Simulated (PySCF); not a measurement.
Geometries of 6 isomers of C5H8Si, from PBE0-D3(BJ)/def2-SVP geometry optimisation, gas phase (PySCF). One conformer each, no zero-point energy, no frequencies.

Question: Which isomer lies lowest at this level?
A.
```xyz
14
angstrom
C      2.154    0.039   -0.235
C      0.674    0.115   -0.042
C     -0.014    1.200    0.384
Si    -1.822    0.739    0.440
C     -1.481   -1.005   -0.156
C     -0.148   -1.093   -0.334
H      2.399   -0.230   -1.277
H      2.591   -0.747    0.403
H      2.645    0.992    0.003
H      0.486    2.141    0.626
H     -2.435    0.799    1.804
H     -2.691    1.533   -0.485
H     -2.155   -1.843   -0.347
H      0.354   -2.005   -0.682
```
B.
```xyz
14
angstrom
C      1.696    0.400    2.051
C      0.950    0.273    1.102
C      0.064    0.124   -0.022
C      0.180    1.200   -1.088
C     -1.372   -0.355    0.313
Si    -0.355   -1.644   -0.554
H      2.361    0.510    2.887
H     -0.473    0.980   -1.947
H      1.212    1.280   -1.458
H     -0.118    2.180   -0.680
H     -1.593   -0.487    1.377
H     -2.173    0.161   -0.229
H      0.193   -2.782    0.221
H     -0.580   -1.885   -2.002
```
C.
```xyz
14
angstrom
Si    -2.292    0.467   -0.006
C     -0.731    0.264    1.042
C      0.331   -0.498    0.301
C      1.400    0.065   -0.263
C      2.625    0.027   -1.016
C      2.230    1.205   -0.567
H     -2.801   -0.872   -0.440
H     -1.986    1.272   -1.230
H     -3.387    1.159    0.750
H     -0.371    1.269    1.321
H     -1.004   -0.241    1.985
H      0.195   -1.578    0.180
H      3.362   -0.549   -1.573
H      2.418    2.274   -0.498
```
D.
```xyz
14
angstrom
C      3.292    0.744    0.351
C      2.197    0.419   -0.071
Si     0.525   -0.061   -0.656
C     -0.964    1.015   -0.207
C     -1.706   -0.312    0.112
C     -0.508   -1.265    0.374
H      4.261    1.029    0.721
H      0.616   -0.410   -2.105
H     -0.758    1.589    0.711
H     -1.437    1.684   -0.939
H     -2.432   -0.247    0.939
H     -2.265   -0.650   -0.776
H     -0.637   -2.317    0.084
H     -0.192   -1.228    1.429
```
E.
```xyz
14
angstrom
C      2.190   -0.067    0.534
Si     0.393   -0.088    1.079
C     -0.638    1.357    0.467
C     -1.628    0.839   -0.291
C     -1.657   -0.634   -0.447
C     -0.687   -1.333    0.181
H      2.259    0.066   -0.556
H      2.688   -1.012    0.802
H      2.739    0.755    1.019
H      0.321   -0.247    2.567
H     -0.536    2.431    0.636
H     -2.394    1.448   -0.786
H     -2.444   -1.097   -1.053
H     -0.628   -2.422    0.126
```
F.
```xyz
14
angstrom
C      3.537    0.574    0.272
C      2.323    0.058    0.270
C      1.154   -0.446    0.263
C     -0.064   -0.965    0.269
C     -1.214   -0.462    1.078
Si    -2.417    0.556    0.016
H      4.325    0.171   -0.373
H      3.795    1.420    0.917
H     -0.265   -1.811   -0.403
H     -0.869    0.174    1.908
H     -1.784   -1.303    1.510
H     -2.918   -0.276   -1.121
H     -1.722    1.759   -0.529
H     -3.583    0.988    0.848
```

Answer: E. That is `C[SiH]1C=CC=C1`, 4.5 kcal/mol below the next.

```json
{"SMILES": "C[SiH]1C=CC=C1", "atoms numbered as above": "[CH3:1][SiH:2]1[CH:3]=[CH:4][CH:5]=[CH:6]1", "E (Eh)": "-484.23036", "relative (kcal/mol)": "0.0", "relative (kJ/mol)": "0.0", "dipole (D)": "0.62"}
{"SMILES": "CC1=C[SiH2]C=C1", "atoms numbered as above": "[CH3:1][C:2]1=[CH:3][SiH2:4][CH:5]=[CH:6]1", "E (Eh)": "-484.22312", "relative (kcal/mol)": "4.5", "relative (kJ/mol)": "19.0", "dipole (D)": "1.10"}
{"SMILES": "C#C[SiH]1CCC1", "atoms numbered as above": "[CH:1]#[C:2][SiH:3]1[CH2:4][CH2:5][CH2:6]1", "E (Eh)": "-484.17739", "relative (kcal/mol)": "33.2", "relative (kJ/mol)": "139.1", "dipole (D)": "0.52"}
{"SMILES": "C=C=C=CC[SiH3]", "atoms numbered as above": "[CH2:1]=[C:2]=[C:3]=[CH:4][CH2:5][SiH3:6]", "E (Eh)": "-484.14905", "relative (kcal/mol)": "51.0", "relative (kJ/mol)": "213.5", "dipole (D)": "0.64"}
{"SMILES": "C#C[C@]1(C)C[SiH2]1", "atoms numbered as above": "[CH:1]#[C:2][C@:3]1([CH3:4])[CH2:5][SiH2:6]1", "E (Eh)": "-484.14235", "relative (kcal/mol)": "55.2", "relative (kJ/mol)": "231.1", "dipole (D)": "0.98"}
{"SMILES": "[SiH3]CC=C1C=C1", "atoms numbered as above": "[SiH3:1][CH2:2][CH:3]=[C:4]1[CH:5]=[CH:6]1", "E (Eh)": "-484.12797", "relative (kcal/mol)": "64.3", "relative (kJ/mol)": "268.8", "dipole (D)": "2.55"}
```

As drawn, the highest has a three-membered ring, which the lowest lacks.

Cost: 6 timed runs behind this (PBE0-D3(BJ)/def2-SVP geometry optimisation; inputs of 14 atoms) took 25 s to 2.5 min of wall time each (median 62 s), on one thread of various Arm Neoverse processors (where recorded). Some hosts were shared with other jobs.
